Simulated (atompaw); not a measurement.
# Scattering properties, PAW (atompaw) potential for ruthenium (Ru)

```json
{
  "Element": "ruthenium (Ru)",
  "Generator": "atompaw 4.2.0.5",
  "Type": "PAW",
  "Functional": "PBE",
  "Relativity": "scalar-relativistic",
  "Frozen core": "[Kr]",
  "Valence charge": "8",
  "Reference configuration": "4d7 5s0.5 5p0 (charge +0.5)",
  "Partial waves": "5s (bound): rc 2.70 bohr; 5s channel at 0.4 Ry: rc 2.70 bohr; 5p (bound, empty): rc 2.70 bohr; 5p channel at 1.15 Ry: rc 2.70 bohr; 4d (bound): rc 2.70 bohr; 4d channel at 0.85 Ry: rc 1.90 bohr",
  "Local potential": "bessel scheme, radius 1.90 bohr",
  "Core correction": "smooth core density matched at 1.55 bohr",
  "Augmentation charge": "sinc compensation charge, radius 2.20 bohr; PAW radius 2.70 bohr; waves and projectors: custom polynom2 7 10 vanderbiltortho"
}
```

The phase is arctan(r·u′/u) with u = r·R(r), unwrapped; energies in Ry, scanned from -3 to 5 Ry. A pole is an energy at which the radial function vanishes at the test radius. The pseudo phase is shifted by a multiple of π to meet the all-electron one at the reference energy, and phase errors are pseudo minus all-electron; the curves can meet again beyond the range given. Levels narrower than the energy grid can be missing from the lists of poles.

Q: For each channel, where are the poles, and over which energies does the pseudopotential scatter like the atom?

A:

```json
{"channel": "s", "radius (bohr)": "2.70", "reference energy (Ry)": "-0.53", "poles, all-electron": "1.66", "poles, pseudo": "1.64, 2.99", "unbroken range about the reference energy with phases within 0.05 rad": "below 2.6", "phase error 1 Ry above the reference energy (rad)": "+0.000"}
{"channel": "p", "radius (bohr)": "2.70", "reference energy (Ry)": "-0.25", "poles, all-electron": "2.83", "poles, pseudo": "2.69, 4.89", "unbroken range about the reference energy with phases within 0.05 rad": "below 3.2", "phase error 1 Ry above the reference energy (rad)": "-0.000"}
{"channel": "d", "radius (bohr)": "2.70", "reference energy (Ry)": "-0.64", "poles, all-electron": "-0.34", "poles, pseudo": "-0.34", "unbroken range about the reference energy with phases within 0.05 rad": "below 1.8", "phase error 1 Ry above the reference energy (rad)": "+0.001"}
```

Phases in the p channel:

```
E (Ry)  all-electron  pseudo
 -3.00         1.359   1.341
 -2.76         1.342   1.329
 -2.52         1.325   1.316
 -2.28         1.307   1.300
 -2.04         1.287   1.281
 -1.80         1.263   1.259
 -1.56         1.234   1.230
 -1.32         1.197   1.195
 -1.08         1.149   1.148
 -0.84         1.084   1.083
 -0.60         0.989   0.989
 -0.36         0.842   0.842
 -0.12         0.596   0.596
  0.12         0.182   0.182
  0.36        -0.360  -0.361
  0.60        -0.798  -0.799
  0.84        -1.062  -1.062
  1.08        -1.220  -1.220
  1.32        -1.321  -1.321
  1.56        -1.390  -1.391
  1.80        -1.442  -1.443
  2.04        -1.481  -1.484
  2.28        -1.514  -1.519
  2.52        -1.541  -1.550
  2.76        -1.565  -1.580
  3.00        -1.586  -1.613
  3.24        -1.606  -1.656
  3.48        -1.625  -1.729
  3.72        -1.644  -1.969
  3.96        -1.663  -4.083
  4.20        -1.683  -4.551
  4.44        -1.706  -4.643
  4.68        -1.730  -4.687
  4.92        -1.760  -4.716
```

Run time: the atompaw run behind this took 6.6 s of wall time on one thread (processor not recorded).
